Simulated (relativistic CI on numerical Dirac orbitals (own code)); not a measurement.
# Inner-shell lines of Pa LXXXVI

Computed by Dirac-Coulomb-Breit CI, separate exchange-only KLI orbitals for each configuration, model QED, unscaled Slater integrals (own radial code, finite nucleus).

CI space: 1s2 2s2 2p2, 1s 2s2 2p3, 1s 2s2 2p2 3p, 1s 2s 2p3 3p, 1s2 2s 2p3, 1s 2s 2p4. Levels of other configurations are missing.

The table holds the strongest lines. The upper levels have an inner-shell vacancy. Auger decay, open to those above the ionisation limit, is not computed, and radiative decays to configurations outside the model are missing too. Absolute energies can be off by a few tenths of a per cent, so close lines can change order. LS names give the leading component, which can be well under half, for lower levels too. Brackets number the levels in order of energy.

| λ (Å) | Upper | Lower | A (s⁻¹) | gA (s⁻¹) |
| --- | --- | --- | --- | --- |
| 0.133257 | 1s 2s 2p4 5P_3 [24] | 1s2 2s 2p3 3D°_3 [9] | 1.81e+16 | 1.27e+17 |
| 0.13319 | 1s 2s 2p4 5P_3 [24] | 1s2 2s 2p3 5S°_2 [8] | 2.31e+16 | 1.62e+17 |
| 0.133116 | 1s 2s 2p4 3D_3 [32] | 1s2 2s 2p3 3P°_2 [14] | 2.80e+16 | 1.96e+17 |
| 0.133106 | 1s 2s2 2p3 1P°_1 [17] | 1s2 2s2 2p2 1D_2 [3] | 3.62e+16 | 1.09e+17 |
| 0.133106 | 1s 2s2 2p3 3D°_3 [18] | 1s2 2s2 2p2 3P_2 [6] | 2.84e+16 | 1.99e+17 |
| 0.133088 | 1s 2s2 2p3 5S°_2 [19] | 1s2 2s2 2p2 3P_2 [6] | 2.40e+16 | 1.20e+17 |
| 0.127896 | 1s 2s 2p4 1P_1 [27] | 1s2 2s 2p3 1P°_1 [5] | 5.97e+16 | 1.79e+17 |
| 0.127893 | 1s 2s2 2p3 1P°_1 [17] | 1s2 2s2 2p2 3P_0 [1] | 4.71e+16 | 1.41e+17 |
| 0.127866 | 1s 2s 2p4 3P_2 [25] | 1s2 2s 2p3 3P°_2 [4] | 5.54e+16 | 2.77e+17 |
| 0.12779 | 1s 2s 2p4 3D_3 [32] | 1s2 2s 2p3 3D°_3 [9] | 3.22e+16 | 2.25e+17 |
| 0.127746 | 1s 2s2 2p3 3S°_1 [20] | 1s2 2s2 2p2 3P_1 [2] | 5.88e+16 | 1.76e+17 |
| 0.127724 | 1s 2s 2p4 3D_1 [37] | 1s2 2s 2p3 1D°_2 [12] | 5.34e+16 | 1.60e+17 |
| 0.127721 | 1s 2s 2p4 5P_2 [33] | 1s2 2s 2p3 5S°_2 [8] | 2.55e+16 | 1.27e+17 |
| 0.127652 | 1s 2s2 2p3 3D°_2 [22] | 1s2 2s2 2p2 1D_2 [3] | 4.32e+16 | 2.16e+17 |
| 0.127628 | 1s 2s 2p4 3D_2 [35] | 1s2 2s 2p3 3D°_3 [9] | 3.70e+16 | 1.85e+17 |
| 0.127605 | 1s 2s 2p4 5P_1 [34] | 1s2 2s 2p3 5S°_2 [8] | 5.16e+16 | 1.55e+17 |
| 0.127569 | 1s 2s2 2p3 3P°_2 [30] | 1s2 2s2 2p2 3P_2 [6] | 3.60e+16 | 1.80e+17 |
| 0.127523 | 1s 2s 2p4 1D_2 [38] | 1s2 2s 2p3 1D°_2 [12] | 2.86e+16 | 1.43e+17 |
| 0.127512 | 1s 2s 2p4 5P_1 [40] | 1s2 2s 2p3 3P°_2 [14] | 5.91e+16 | 1.77e+17 |
| 0.127489 | 1s 2s2 2p3 1P°_1 [31] | 1s2 2s2 2p2 3P_2 [6] | 5.89e+16 | 1.77e+17 |

The run behind this took 0.72 s on one thread (processor not recorded).
